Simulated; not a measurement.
The astatine ion At60+, configuration [Ar] 3d7 (the NIST ground configuration). All-electron calculation, Dirac Kohn-Sham, exchange-only PBE, spin-unpolarised, spherical densities, finite nucleus; open shells fill j = l - 1/2 first; Fermi nuclear charge, rms radius 5.5391 fm. Program: a radial shooting solver on a logarithmic mesh with Libxc functionals. Some entries of the table are withheld. Estimate them.

| orbital | occ. | eigenvalue (eV) | <r^2> (bohr^2) | r(max) (bohr) |
|---|---|---|---|---|
| 1s1/2 | 2 | -99679.26 | 0.0003253 | (1) |
| 2s1/2 | 2 | -21239.44 | (2) | 0.05446 |
| 2p1/2 | 2 | -20611.50 | 0.003363 | (3) |
| 2p3/2 | 4 | -17989.88 | 0.004516 | (4) |
| 3s1/2 | 2 | -7817.652 | 0.02935 | 0.1507 |
| 3p1/2 | 2 | -7550.766 | 0.02633 | (5) |
| 3p3/2 | 4 | -6909.991 | 0.03161 | (6) |
| 3d3/2 | 4 | -6503.774 | 0.02347 | 0.1189 |
| 3d5/2 | 3 | -6364.352 | 0.02485 | 0.1229 |
| 4s1/2 | 0 | -3979.275 | 0.1084 | 0.3107 |
| 4p1/2 | 0 | -3862.837 | 0.1047 | (7) |
| 4p3/2 | 0 | -3629.070 | 0.1190 | (8) |

Answer. 
(1) 1s1/2 r(max) (bohr): 0.009300
(2) 2s1/2 <r^2> (bohr^2): 0.004815
(3) 2p1/2 r(max) (bohr): 0.03956
(4) 2p3/2 r(max) (bohr): 0.04757
(5) 3p1/2 r(max) (bohr): 0.1397
(6) 3p3/2 r(max) (bohr): 0.1548
(7) 4p1/2 r(max) (bohr): 0.3037
(8) 4p3/2 r(max) (bohr): 0.3261

Timing: the run behind this took 0.07 s (wall time) on one thread (processor not recorded).
